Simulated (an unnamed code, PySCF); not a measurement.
Gas-phase reaction R1 + R2 → P1, each structure at its B3LYP-D3(BJ)/def2-SVP stationary point, reached from a drawn start (curvature not checked).
R1: H9NSi3 (SMILES [SiH3]N([SiH3])[SiH3]), charge 0, multiplicity 1.
P1, H12N2Si3 (SMILES N.[SiH3]N([SiH3])[SiH3]) (charge 0, multiplicity 1):
```tsv
atom	x (Å)	y (Å)	z (Å)
Si	0.0510	0.6406	0.2042
N	-0.1701	-1.0470	-0.3513
Si	-1.7509	-1.6050	-0.8467
Si	1.2054	-2.1247	-0.3956
H	-0.3406	1.5239	-0.9270
H	-0.8320	0.8255	1.3871
H	1.5026	0.6903	0.5270
H	-2.7036	-0.4649	-0.6941
H	-1.7754	-2.0542	-2.2720
H	-2.2392	-2.7448	-0.0123
H	1.8167	-2.3163	0.9547
H	0.7386	-3.4527	-0.8962
H	2.2826	-1.6283	-1.3050
N	0.5086	3.1691	1.0657
H	-0.3459	3.7287	1.0508
H	0.8612	3.1986	2.0240
H	1.1912	3.6613	0.4868
```
R2: NH3 (SMILES N), charge 0, multiplicity 1.

P less R. No zero-point or thermal terms. One arrangement of each flexible species, with no search for the lowest. No counterpoise correction.

Correlated levels freeze the cores.

Run with the unnamed code with Gaussian orbitals; PySCF for the D3/D4 terms. All values are computed, each at the level named.

Problem. Estimate the reaction energy that SCS-MP2/aug-cc-pV(T+d)Z returns for this input.

Solution. -4.1 kcal/mol

Problem. Predict the reaction energy from CCSD(T)/aug-cc-pV(D+d)Z.

Solution. -5.3 kcal/mol

Problem. Estimate the reaction energy that PBE-D3(BJ)/def2-TZVPPD returns for this input.

Solution. -5.5 kcal/mol
